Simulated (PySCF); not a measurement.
Spectrum to structure. Method: TDDFT PBE0/def2-SVPD, vertical, gas phase, core orbitals frozen in the response in PySCF 2.14.0, density-fitted response routines. Geometries: GFN2-xTB, one conformer each.

```json
{"state": "S1", "E (eV)": "3.29", "f": "0.0015"}
{"state": "S2", "E (eV)": "4.66", "f": "0.0036"}
{"state": "S3", "E (eV)": "4.79", "f": "0.110"}
{"state": "S4", "E (eV)": "5.16", "f": "0.0088"}
{"state": "S5", "E (eV)": "5.22", "f": "1.298"}
{"state": "S6", "E (eV)": "5.75", "f": "0.015"}
{"state": "S7", "E (eV)": "6.05", "f": "0.053"}
{"state": "S8", "E (eV)": "6.08", "f": "0.052"}
```

Triplets computed (Tamm–Dancoff): 2.63, 2.85, 3.08 eV.

Orbital energies (eV): HOMO-3 -9.34, HOMO-2 -8.66, HOMO-1 -7.39, HOMO -6.86, LUMO -2.17, LUMO+1 -1.37, LUMO+2 -0.05.

Question: Which structure fits? All have the formula C6H6FP.
A. `c1c(C)ccc(F)p1`
B. `CC1=C(F)C=CP=C1`
C. `C=CP=C=C(F)C=C`

Answer: C. Its S1, at 3.29 eV, is the lowest among the candidates; the nearest of the others has S1 at 4.60 eV. S1 is HOMO→LUMO (98%). Löwdin shares by element: HOMO carbon 56% or more, phosphorus 16% (atoms not listed hold the other 28%); LUMO carbon 51% or more, phosphorus 32% (atoms not listed hold the other 17%). At the same level the other candidates give, for their lowest levels:
- `Cc1ccc(F)pc1`: 4.60 eV (f 0.032); 5.15 eV (f 0.018); 5.19 eV (f 0.069); 5.84 eV (f 0.001); 5.97 eV (f 0.329); T1 3.12 eV; HOMO -7.06, LUMO -1.66 eV
- `Cc1cpccc1F`: 4.79 eV (f 0.016); 5.13 eV (f 0.017); 5.15 eV (f 0.113); 5.43 eV (f 0.000); 6.06 eV (f 0.293); T1 3.18 eV; HOMO -7.00, LUMO -1.44 eV

Shape of the structure used: `[CH2:1]=[CH:2][P:3]=[C:4]=[C:5]([F:6])[CH:7]=[CH2:8]`: C1–C2–P3–C4 180°, C4–C5–C7–C8 177°.

Run times: 3 timed runs behind this (TDDFT PBE0/def2-SVPD; inputs of 14 atoms) took 33 to 94 s of wall time each, on one thread of Arm Neoverse V1 (where recorded). Some hosts were shared with other jobs, which can slow a run.
